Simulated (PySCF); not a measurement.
Cl2Te, triplet, at a GFN2-xTB geometry (a higher spin typed on purpose: for a closed-shell molecule this is an excited state) (core potentials on Te); BHANDHLYP/def2-SVP (PySCF).

This input is right and runs as meant.

Here is a job for PySCF.
```python
from pyscf import gto, scf, dft

mol = gto.M(
    atom='''
Te   -0.032083   -0.084506    0.738653
Cl    1.100765    1.399590   -1.195012
Cl   -1.002627   -1.141102   -1.064397
''',
    basis='def2-svp',
    ecp={'Te': 'def2-svp'},
    charge=0,
    spin=2,
    verbose=4,
)

mf = dft.UKS(mol)
mf.xc = 'bhandhlyp'
mf.kernel()
```

It converges to -1188.03314 Eh.

Edit:
```diff
 mf = dft.UKS(mol)
-mf.xc = 'bhandhlyp'
+mf = mf.define_xc_('0.5*HF + 0.5*B88, LYP', xctype='GGA')
 mf.kernel()
```

Q: What does the program do after this edit?

A: The hybrid was given through define_xc_ with an HF term. The run ends without an error, but the exact-exchange term is dropped: -1150.90270 Eh against -1188.03314 Eh for the correct input.

Edit:
```diff
 mf = dft.UKS(mol)
-mf.xc = 'bhandhlyp'
+mf.xc = '0.5*HF + 0.5*B88 + LYP'
 mf.kernel()
```

Q: Predict the outcome of the edited job.

A: The text has no comma between exchange and correlation. The program stops before any SCF cycle: `KeyError: "LibXCFunctional: name 'LYP' not found."`.
